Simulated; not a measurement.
One change: `FC#CS` becomes `FC#C[SeH]`.

PBE0-D4/def2-TZVP geometries, multiplicity 1. Each molecule was computed in one conformer, which needn't be the lowest.

Scalar relativity is left out up to krypton.

```
                                                                                  property  `FC#CS`
ideal-gas entropy at 298 K and 1 bar (rigid rotor, harmonic PBE0-D4/def2-TZVP) / J/(mol·K)      287
                                            size of the dipole moment (PBE/def2-TZVPP) / D     0.83
                                        size of the dipole moment (ωB97M-V/def2-TZVPP) / D     0.87
                                                     LUMO energy (ωB97M-V/def2-TZVPP) / eV     1.92
                                                        HOMO energy (PBE0/def2-TZVPP) / eV    -6.88
                                                     HOMO energy (ωB97M-V/def2-TZVPP) / eV    -9.00
```

Task: Give the same properties after the change, and the shifts. (An estimate is asked.)

Result: Computed: 
```json
{"property": "ideal-gas entropy at 298 K and 1 bar (rigid rotor, harmonic PBE0-D4/def2-TZVP) / J/(mol·K)", "`FC#C[SeH]`": "301", "shift": "14"}
{"property": "size of the dipole moment (PBE/def2-TZVPP) / D", "`FC#C[SeH]`": "0.66", "shift": "-0.17"}
{"property": "size of the dipole moment (ωB97M-V/def2-TZVPP) / D", "`FC#C[SeH]`": "0.75", "shift": "-0.12"}
{"property": "LUMO energy (ωB97M-V/def2-TZVPP) / eV", "`FC#C[SeH]`": "1.62", "shift": "-0.30"}
{"property": "HOMO energy (PBE0/def2-TZVPP) / eV", "`FC#C[SeH]`": "-6.74", "shift": "0.14"}
{"property": "HOMO energy (ωB97M-V/def2-TZVPP) / eV", "`FC#C[SeH]`": "-8.85", "shift": "0.15"}
```

With PBE0 the HOMO rises by 0.14 eV and the LUMO falls by 0.28 eV, so the gap narrows by about 0.42 eV. PBE moves the HOMO by 0.09 eV and ωB97M-V by 0.15 eV. Dipoles are sizes alone; their direction can turn.

Spin–orbit coupling is left out; it splits and shifts lone-pair levels of the heavy atoms by tenths of an eV.

Positive LUMOs are unbound, so they and the gaps depend on the basis.

Wall-clock times of runs on species here (5 atoms): PBE0-D4/def2-TZVPP single point (2 runs), 1.2 to 2.2 s each; B97M-V/def2-TZVPP single point (2 runs), 3.7 to 7 s each; wB97M-V/def2-TZVPP single point (2 runs), 4.4 to 8.5 s each; PBE0-D4/def2-TZVP relaxation (2 runs), 11 to 20 s each; PBE0-D4/def2-TZVP vibrational analysis (2 runs), 33 to 61 s each. They ran on 2 threads of Arm Neoverse V1 or Arm Neoverse V2. The hosts were shared, and the program was a development build.
